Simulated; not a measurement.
Fe III, configuration [Ar] 3d6 (the NIST ground configuration). Method: scalar-relativistic Kohn-Sham, XLYP, spin-polarised, spherical densities, finite nucleus; open shells are filled with parallel spins first; Fermi nuclear charge, rms radius 3.7377 fm; computed with a radial shooting solver on a logarithmic mesh with Libxc functionals.

Unscreened Slater integrals over Kohn-Sham orbitals (eV). They are taken over the spin-up orbitals.

integral    value
F0(3d,3d)  23.742
F2(3d,3d)  10.862
F4(3d,3d)  6.7334
F0(3d,3p)  25.934
F2(3d,3p)  12.151
G1(3d,3p)  15.077
G3(3d,3p)  9.0986
F0(3d,3s)  26.534
G2(3d,3s)  11.414
F0(3p,3p)  28.755
F2(3p,3p)  14.363
F0(3p,3s)  29.477
G1(3p,3s)  19.519
F0(3s,3s)  30.267

Derived for the open shells (J is the average intra-shell exchange parameter used in DFT+U). 3d: Racah B = F2/49 - 5 F4/441 = 0.1453 eV, C = 35 F4/441 = 0.5344 eV, C/B = 3.68, F4/F2 = 0.620, J = (F2 + F4)/14 = 1.257 eV.

The calculation behind this needed 0.27 s (wall time) on one thread (processor not recorded).
